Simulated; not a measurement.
Species: BV- centre in C33BH36, charge -1, gas phase. Level: CAM-B3LYP-D3(BJ)/def2-SVP // PBE-D3(BJ)/def2-SVP.  1 Ha = 627.51 kcal/mol.

| state | geometry | total energy (Ha) | <S²> |
|---|---|---|---|
| restricted singlet | restricted singlet | -1302.44971 | 0.00 |
| broken-symmetry singlet | restricted singlet | -1302.48198 | 0.97 |
| triplet | triplet | -1302.49839 | 2.06 |

How much does spin polarisation lower the singlet? Give singlet minus triplet from the broken-symmetry energy, then after Yamaguchi's approximate spin projection, and say which state lies lower.

Restricted minus broken-symmetry singlet: 20.2 kcal/mol. Broken-symmetry singlet minus triplet: 10.30 kcal/mol. The projection scales this by <S²>T / (<S²>T − <S²>BS) = 2.06 / 1.09 = 1.89, which gives 19.5 kcal/mol, so the triplet lies lower at this level. The projection assumes that the triplet alone contaminates the singlet, and the two geometries differ; the broken-symmetry state wasn't relaxed, which puts the singlet too high.
